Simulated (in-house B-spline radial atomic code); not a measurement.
Binding energies in No2+

NIST's tabulated ground configuration is [Rn] 5f14; each binding energy is the energy of the ion with one electron taken from that subshell, relaxed, less that of the parent. Computed with a B-spline radial code for spherical atoms: Dirac-Hartree-Fock, average of configuration, Fermi nucleus of rms radius 5.89892 fm. Energies include first-order Breit, QED and recoil terms.

```csv
subshell,X-ray name,binding energy (eV),-ε (eV),relaxation (eV)
1s,K,149220,150403.6,118.0
2s,L1,29250.8,29479.9,71.6
2p1/2,L2,28276.2,28514.9,78.3
2p3/2,L3,21870.4,22022.9,69.8
3s,M1,7703.9,7780.9,42.5
3p1/2,M2,7258.6,7337.3,44.5
3d3/2,M4,5050.4,5106.8,43.9
4s,N1,2123,2154.0,22.1
4p1/2,N2,1914.9,1945.9,22.4
4p3/2,N3,1493.4,1517.0,19.8
4d3/2,N4,1168.6,1191.2,20.4
4d5/2,N5,1094.6,1115.5,19.7
4f5/2,N6,665.5,686.4,20.9
4f7/2,N7,645.2,665.4,20.5
5s,O1,513.8,526.3,10.3
5p1/2,O2,425.6,437.6,9.9
5p3/2,O3,316.9,325.9,8.2
5d3/2,O4,187,194.5,7.2
5d5/2,O5,170.8,177.5,6.7
6s,P1,88.08,90.63,2.09
6p1/2,P2,59.55,61.64,1.75
6p3/2,P3,41.97,43.05,0.99
5f5/2,-,26.14,30.08,4.06
5f7/2,-,23.88,27.45,3.73
```

Relaxation = -ε minus the binding energy without Breit, QED and recoil terms.

Emission lines follow as differences of binding energies, with λ = 12398.42 eV·Å / E:

```csv
line,holes,energy (eV),wavelength (Å)
K-L3,1s → 2p3/2,127349.6,0.097357
K-L2,1s → 2p1/2,120943.8,0.10251
L2-M4,2p1/2 → 3d3/2,23225.8,0.53382
L3-M1,2p3/2 → 3s,14166.5,0.87519
L2-N4,2p1/2 → 4d3/2,27107.6,0.45738
M4-N6,3d3/2 → 4f5/2,4384.9,2.8275
```

(1) What screening constant σ does Moseley's law, E = (3/4)·13.6057 eV·(Z - σ)², need for K-L3?

Moseley's non-relativistic formula needs a falling, then negative, screening constant for heavy elements, because relativity binds the 1s electron more strongly than the formula allows.

(2) What does it cost to remove both a 5s and a 5p3/2 electron?

(3) What does it cost to remove both a 5d3/2 and a 6s electron?

(4) What does it cost to remove both a 2p1/2 and a 6p3/2 electron?

Answers

(1) σ = -9.71.

(2) 849.96 eV, which is 19.31 eV more than the two single binding energies together.

(3) 291.76 eV, which is 16.68 eV more than the two single binding energies together.

(4) 28333 eV, which is 14.59 eV more than the two single binding energies together.

Time and hardware: 40 timed runs behind this took 1.6 to 2.5 s of wall time each (median 1.9 s), on one thread (processor not recorded).
